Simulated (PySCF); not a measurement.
1,2-dichlorocyclobutene (C4H4Cl2), SMILES ClC1=C(Cl)CC1.

Coordinates come from a B3LYP-D3(BJ)/def2-SVP optimisation.

Two levels are set side by side: PBE/def2-TZVP (PySCF) and HF/def2-TZVP (PySCF). Same geometry, gas phase. Differences are taken from unrounded values.

| quantity | HF |
|---|---|
| orbital gap (eV) | 13.21 |
| highest occupied level (eV) | -9.44 |
| lowest empty level (eV) | 3.76 |
| dipole moment (D) | 2.30 |
| mean polarisability (bohr³) | 67.7 |

What does PBE give, and how far is it from HF? (The exact figures need the calculation; the answer reports its results.)


| quantity | PBE | PBE minus HF |
|---|---|---|
| orbital gap (eV) | 4.73 | -8.47 |
| highest occupied level (eV) | -5.82 | 3.62 |
| lowest empty level (eV) | -1.09 | -4.86 |
| dipole moment (D) | 2.03 | -0.27 |
| mean polarisability (bohr³) | 72.8 | 5.1 |

PBE's occupied levels lie high since its potential decays too fast outside the molecule; exact exchange lowers them and widens the gap. Loosely held outer electrons make PBE densities more polarisable. Differences between two approximate levels are no errors against the true value.

Rough cost on one machine, each run with all the roots and properties that it gave: HF against PBE about 1/3.
